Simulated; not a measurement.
Here is a job for the program, on GeF2 held in its triplet state at a fixed geometry (the ground state is a singlet).
Input:
```yaml
crystal:
  periodic: [false, false, false]
  atoms:
    - {symbol: Ge, position_ang: [0.01078596, -0.00766682, 0.33769324]}
    - {symbol: F, position_ang: [0.83389596, 1.52835128, -0.59320123]}
    - {symbol: F, position_ang: [-0.87224604, -1.50109147, -0.60748585]}
basis:
  gaussian:
    orbitals: def2-TZVP
hamiltonian:
  xc: revpbe
magnetization: {spin_polarized: true, initial_magnetization: 2}
accuracy: high
```

Task: What does this run give for the number of basis functions, total energy, <S^2>?

Result: 
```
Quantity                            Result
-------------------------  ---------------
number of basis functions              110
total energy               -2276.489580 Ha
<S^2>                                2.004
```
